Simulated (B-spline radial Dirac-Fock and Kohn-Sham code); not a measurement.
# Ts 6p1/2: cross section and angular parameters

System: the Ts atom, configuration 1s2 2s2 2p6 3s2 3p6 3d10 4s2 4p6 4d10 4f14 5s2 5p6 5d10 5f14 6s2 6p6 6d10 7s2 7p5 (predicted ground configuration); threshold 167.7 eV (orbital energy of the model). These are calculated numbers from an atomic code on a B-spline grid; the model is Dirac-Hartree-Slater photoionisation with a Latter tail; cross sections with all multipoles, angular parameters from the dipole term and its interference with E2.

For linearly polarised light dσ/dΩ = σ/(4π) [1 + β P₂(cos θ) + (δ + γ cos²θ) sin θ cos φ], with θ from the polarisation vector and φ the angle between the beam and the projection of the electron momentum on the plane normal to the polarisation.

| hν (eV) | σ (kb) | β | γ | δ |
| --- | --- | --- | --- | --- |
| 300 | 207 | 1.691 | 0.395 | 0.006 |
| 342 | 141 | 1.586 | 0.389 | 0.011 |
| 400 | 89.4 | 1.441 | 0.355 | 0.018 |
| 532 | 38.6 | 1.124 | 0.246 | 0.032 |
| 1000 | 6.27 | 0.263 | 0.136 | 0.036 |
| 1460 | 2.50 | -0.002 | 0.626 | -0.013 |
| 1740 | 1.78 | 0.081 | 0.976 | -0.046 |
| 1840 | 1.62 | 0.134 | 1.083 | -0.056 |
| 2000 | 1.42 | 0.233 | 1.228 | -0.070 |
| 2780 | 0.928 | 0.739 | 1.521 | -0.102 |
| 2910 | 0.882 | 0.810 | 1.521 | -0.103 |
| 4460 | ? | ? | ? | ? |
| 4610 | 0.539 | 1.361 | 1.109 | -0.092 |
| 5120 | 0.481 | 1.442 | 0.959 | -0.085 |
| 5270 | 0.466 | 1.462 | 0.917 | -0.084 |
| 5570 | 0.438 | 1.497 | 0.837 | -0.080 |
| 5600 | 0.435 | 1.500 | 0.829 | -0.080 |
| 5830 | 0.416 | 1.524 | 0.772 | -0.077 |
| 6000 | 0.403 | 1.539 | 0.731 | -0.075 |
| 7170 | 0.327 | 1.616 | 0.494 | -0.065 |
| 8047.8 | 0.284 | 1.651 | 0.360 | -0.059 |
| 12200 | 0.160 | 1.709 | 0.074 | -0.042 |
| 12600 | 0.152 | 1.711 | 0.067 | -0.041 |
| 15000 | 0.116 | 1.711 | 0.070 | -0.037 |

Task: Give the values at 4460 eV.

Result: σ = 0.558 kb, β = 1.332, γ = 1.154, δ = -0.094.
